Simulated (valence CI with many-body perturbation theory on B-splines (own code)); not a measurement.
Values are calculated unless marked as measured or tabulated.
**A CI+MBPT run for Cf⁵⁸⁺**

Level of theory: relativistic CI+MBPT: four valence electrons over a frozen Dirac-Fock core [Kr], radial functions for each j: 6 s, 6 p, 5 d, 5 f, 1 g, with the one-electron correlation potential Σ1 (screened to all orders), the two-electron term Σ2, the three-electron term Σ3, Breit, model QED; selected single and double excitations, second order for the rest, scaled by the run's own slope (own B-spline code, finite nucleus).

Command, and the settings that its task file holds:

```sh
python run_cv.py task.json out
```

```
atom Cf  Z=98  mass_number=251  rms_radius_fm=5.8435
core [Kr]
valence 4d4
avg = 1
basis = S
breit = 1
cap = 10000
capref = 1200
cscale = 1
de = 0.0
dress = 0
eps = 2e-08
extrap = 1
h = 0.27
hh = 1
l2 = 3
lcore = 6
maxit = 60
n2 = 5
natural = 1
nlev = 21
nno = [3, 3, 3, 3, 1]
nroot = 26
nsp = [3, 3, 2, 2, 0]
pt2 = 1
qed = 1
rmax = 0.57
rpa = 1
s1 = 1
s2 = 1
s3 = 1
screen = 1
tol = 2e-05
whole = 1
```

It took 19 s on 1 thread of Arm Neoverse V2, with other jobs on the host.

Log. The first blocks belong to the next ion, which gives the ionisation energy. Fields: 2J, parity (1 odd), roots, reference size, generating configurations, candidates as configurations/state functions, variational space P, stored matrix elements, Davidson steps; e2 is the range of second-order energies in hartree. The first line gives the box (bohr), its intervals, the orbitals and the steps of their self-consistent field. Window is the range of levels sought, series limit the energy at which the first omitted orbital would enter, core excitation an estimate of the first excitation out of the core, left out the lowest levels not solved, and shifts from estimates the range by which levels moved from their first estimate, all in cm⁻¹.

```
rmax 0.6 intervals 50 orbitals 40 references ['4d4', '4d3 4f', '4d2 4f2', '4d 4f3', '4f4'] scf 3 t 0.5
2J=3 par=0 roots 2 ref 43 generators 3 cand 790/1906 P 392/951 nnz 0 it 0
2J=3 par=0 roots 2 ref 43 generators 6 cand 1071/2607 P 569/1409 nnz 0 it 4
   second order: generators 10 cand 1551/3666 e2 -0.00001 -0.00000
reference levels 34, estimated 1, window 0 1/cm; series limit 44291, core excitation 2027634
2J=0 par=0 roots 1 ref 5 generators 3 cand 1655/3226 P 358/535 nnz 0 it 0
2J=0 par=0 roots 1 ref 5 generators 3 cand 1546/3038 P 486/811 nnz 0 it 0
   second order: generators 4 cand 2116/4147 e2 -0.00001 -0.00001
left out: unestimated 639706, estimated none, shifts from estimates 0 to 0
operators 1.8
```

The Davidson iterations converged. The settings are bad on purpose, so the numbers may not be properties of the ion.

No measured spectrum was set against this ion. As an estimate, large intervals hold to a few tenths of a per cent, small ones and those within an open d or f shell to about a per cent. Only levels of the ground parity were solved; by the run's estimate the other parity begins above the list, which can be wrong where configurations are misplaced.

* Valence energy: -564.7256 hartree
* Ionisation energy: 3712 eV (NIST: 3747 ± 6 eV (theoretical))
* Reference configurations for the orbitals: 4d4, 4d3 4f, 4d2 4f2, 4d 4f3, 4f4
* Radial orbitals: 40
* Box radius: 0.57 bohr
* Largest variational space: 811
* Lowest levels: (4d3/2^4) J=0 0.0 cm⁻¹

Levels are named by their leading jj configuration (3d3/2^4 stands for four electrons in 3d with j = 3/2), which in mixed levels can hold well under half, so a name can repeat and another be missing.
